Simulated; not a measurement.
GaMe2F (C₂H₆FGa). The state is a singlet with charge 0. Geometry B3LYP-D4/def2-SVP, basis def2-TZVP.

```xyz
10

Ga    0.104    0.247    0.462
C    -1.821    0.077    0.092
H    -2.119   -0.984    0.108
H    -2.069    0.476   -0.904
H    -2.400    0.619    0.853
C     1.727   -0.300   -0.506
H     1.833    0.289   -1.432
H     1.681   -1.363   -0.792
H     2.614   -0.132    0.121
F     0.450    1.072    1.998
```

| run | HOMO (eV) | LUMO (eV) |
| --- | --- | --- |
| A | -10.70 | 1.51 |
| B | -7.03 | -1.33 |
| C | -6.57 | -1.40 |
| D | -7.99 | -0.61 |
| E | -6.97 | -1.13 |
| F | -6.69 | -1.42 |

LC-ωPBE has ω = 0.4 bohr⁻¹.

The runs used B97M-V, BLYP, LC-ωPBE, PBE, PBE0, r2SCAN. Estimate which is which.

A LC-ωPBE (range-separated); B B97M-V (0 % exact exchange); C BLYP (0 % exact exchange); D PBE0 (25 % exact exchange); E r2SCAN (0 % exact exchange); F PBE (0 % exact exchange). Exact exchange lowers occupied and raises empty levels; among semilocal functionals meta-GGAs tend to open the gap a little, and such runs are hard to tell apart. The gap grows from 5.17 eV (BLYP) to 12.21 eV (LC-ωPBE).

Run times: 6 timed runs behind this (inputs of 10 atoms) took 1.4 to 6.5 s of wall time each (median 2.3 s), on 4 threads of Arm Neoverse V1. For example: LC-wPBE/def2-TZVP single point, 1.9 s; B97M-V/def2-TZVP single point, 6.5 s. This isn't a like-for-like benchmark. The hosts were shared, and the program was a development build.
